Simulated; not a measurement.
The numbers below are computed, except where a source is named.
Q: Isoelectronic series with 43 electrons, all held in the configuration [Kr] 4d7, which need not be the ground one along the series. Level of theory: scalar-relativistic Kohn-Sham, r2SCAN, spin-polarised, spherical densities, finite nucleus; open shells are filled with parallel spins first (spin-orbit coupling, left out, can overturn this in heavy ions); meta-GGA in the generalised Kohn-Sham scheme; Fermi nuclear charge, rms radius of each element as measured or else 0.836 A^(1/3) + 0.57 fm (a radial shooting solver on a logarithmic mesh with Libxc functionals). Total energies (hartree) and mean radii <r> (bohr):

ion    E (hartree)  4d down   4d up
Ag4+   -5312.41718    1.200   1.190
Cs12+   -7741.2801   0.7697  0.7674
Eu20+  -10689.2337   0.5813  0.5802
Lu28+  -14185.4806   0.4697  0.4690
Au36+  -18269.1992   0.3946  0.3942
Fr44+  -22991.7135   0.3403  0.3400
Am52+  -28422.6668   0.2990  0.2988
Rg68+  -41838.0096   0.2401  0.2399

Estimate the row of Lr60+.

A: E (hartree) -34659.4855; 4d down 0.2665; 4d up 0.2663.

Cost: 9 timed runs behind this took 0.17 to 0.18 s of wall time each (median 0.17 s), on one thread (processor not recorded).
